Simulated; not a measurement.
Fractional charge and spin in the 7s shell of protactinium: the spin-up occupation runs from 0 to 1 and the spin-down occupation from 0 to 1; the fullest corner is Pa, [Rn] 5f(up 1, down 1) 6d(up 0.5, down 0.5) 7s(up 1, down 1). All-electron calculation, scalar-relativistic Kohn-Sham, BLYP, spin-polarised, spherical densities, finite nucleus; Fermi nuclear charge, rms radius of each element as measured or else 0.836 A^(1/3) + 0.57 fm. Program: a radial shooting solver on a logarithmic mesh with Libxc functionals. Energy (eV) minus the two flat planes that join the four corners (they meet along the diagonal where the two added fractions sum to one electron); zero is where a piecewise linear energy would lie.

down \ up       0    0.25     0.5    0.75       1
0           0.000  -0.512  -0.679  -0.507   0.000
0.25       -0.512  -0.650  -0.449   0.083  -0.459
0.5        -0.679  -0.449   0.111  -0.405  -0.605
0.75       -0.507   0.083  -0.405  -0.580  -0.449
1           0.000  -0.459  -0.605  -0.449   0.000

Corners above the fullest one (they belong to Pa+ and the next ion): (up 1, down 0) 6.380 eV, (up 0, down 1) 6.380 eV, (up 0, down 0) 18.356 eV. With half an added electron in each spin the energy lies 0.111 eV from the planes, and with half an added electron in spin up alone -0.679 eV. The planes are only a guide here: the flat-plane condition holds for ground states with one frontier orbital, while this shell lies below other occupied shells, so the corners above the fullest one are inner-hole states and not the ground states of those ions.

Run times: 15 timed runs behind this took 0.46 to 0.5 s of wall time each (median 0.49 s), on one thread (processor not recorded).
